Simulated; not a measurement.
The gradient vanishes at this geometry of H3O3Si (point group C3).

```xyz
7

O     -1.0984    -0.5526    -0.9385
Si    -0.1675    -0.1086     0.3377
O      0.0347     1.5189     0.2850
O      1.3044    -0.8143     0.1710
H     -1.2783    -1.4891    -1.0409
H     -0.7566     2.0576     0.3461
H      1.9617    -0.6119     0.8397
```
Charge 0, spin multiplicity 2.

A frequency calculation with PBE0/def2-TZVP, unrestricted as run follows. What does it show?

Minimum. Vibrational wavenumbers (cm⁻¹): 149, 151, 256, 311, 312, 396, 794, 794, 803, 824, 952, 953, 3912, 3913, 3914. At this point <S²> = 0.75.
